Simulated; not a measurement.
Reaction (substitution at a C–S bond): `NC(S)C=O` + `[AsH3]` → `NC([AsH2])C=O` + H₂S

Program: an electronic-structure code. Geometries: PBE0-D4/def2-TZVP. ΔE: electronic, gas phase. CCSD(T)/CBS is the MP2 limit (def2-TZVPP, def2-QZVPP) plus CCSD(T) − MP2 in def2-TZVPP, frozen cores. This one scheme is used for every species. DFT in def2-TZVPP. B3LYP here is the variant with VWN-RPA as its local correlation; programs differ in this. For As outer-core shells are correlated without core-valence functions, which leaves a few kJ/mol of doubt a bond. Scalar relativity is left out up to krypton. One conformer a species, not always the lowest.

| level | ΔE (kJ/mol) |
| --- | --- |
| B3LYP-D4 | -19.8 |
| ωB97X-V | -16.7 |
| HF/def2-TZVPP | -13.0 |
| CCSD/def2-TZVPP | -22.1 |

(1) What does CCSD(T)/CBS give? (An estimate is asked.)

Largest T1 diagnostic among the species: 0.013.

Results:

(1) The program gave: -21.0 kJ/mol. The listed levels differ from it by 1.2, 4.3, 8.0, -1.1 kJ/mol.

In def2-TZVPP, CCSD(T) changes the Hartree–Fock value by −9.8 kJ/mol (the triples alone add −0.6 kJ/mol) and MP2 changes it by −13.0 kJ/mol.

CCSD(T)/CBS has its own doubt, a few kJ/mol and more with outer-core shells, so smaller differences from it don't rank the levels.

Wall-clock times of runs on species here (3 to 11 atoms): PBE0-D4/def2-TZVPP single point (4 runs), 0.25 to 3 s each on 2 to 4 threads; CCSD(T)/def2-QZVPP single point (2 runs), 8 s to 2.5 min each on 2 threads. The processor was AMD EPYC 7B13 (where recorded). Some hosts were shared with other jobs. The program was a development build.
